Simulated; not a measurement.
Kinetic energies: the exact non-interacting value of the Kohn-Sham orbitals and orbital-free approximations, as 100 (|E| - |E exact|)/|E exact|, negative where the magnitude is too small. Species: Eu2+ [Xe] 4f7; K+ [Ar]; Kr [Kr]; Ac+ [Rn] 7s2; No+ [Rn] 5f14 7s1. Method: non-relativistic Kohn-Sham, exchange-only PBE, spin-polarised, spherical densities, point nucleus; computed with a radial shooting solver on a logarithmic mesh with Libxc functionals. Every spin shell is full or empty, so the densities are truly spherical. Functionals are evaluated on that one density, not self-consistently.

functional          Eu2+       K+       Kr      Ac+      No+
exact (hartree)  10422.4  598.823  2751.65  23720.4  32787.8
Thomas-Fermi       -5.02    -6.99    -5.87    -4.45    -4.26
von Weizsacker    -61.50   -42.46   -53.66   -65.85   -67.39
TF + vW           +33.48   +50.55   +40.47   +29.71   +28.35
TF + vW/9          -0.74    -0.60    -0.72    -0.65    -0.63
TF + vW/5          +2.68    +4.52    +3.40    +2.38    +2.27
LC94               -0.01    +0.13    +0.04    +0.04    +0.04
APBEK              +0.03    +0.25    +0.11    +0.06    +0.06
revAPBEK           +0.19    +0.57    +0.33    +0.19    +0.18
Perdew 92          -0.73    -0.58    -0.71    -0.64    -0.63
Thakkar            -0.73    -0.15    -0.48    -0.79    -0.84
Pearson            -0.93    -1.41    -1.06    -0.79    -0.76
LKT               +17.48   +28.52   +21.77   +15.30   +14.53
PG1               +13.66   +22.95   +17.20   +11.91   +11.30
DePristo-Kress     -0.20    +0.06    -0.08    -0.19    -0.19
Ernzerhof          -0.50    -0.05    -0.38    -0.45    -0.45

Timing: 5 timed runs behind this took 0.2 to 0.52 s of wall time each (median 0.39 s), on one thread (processor not recorded).
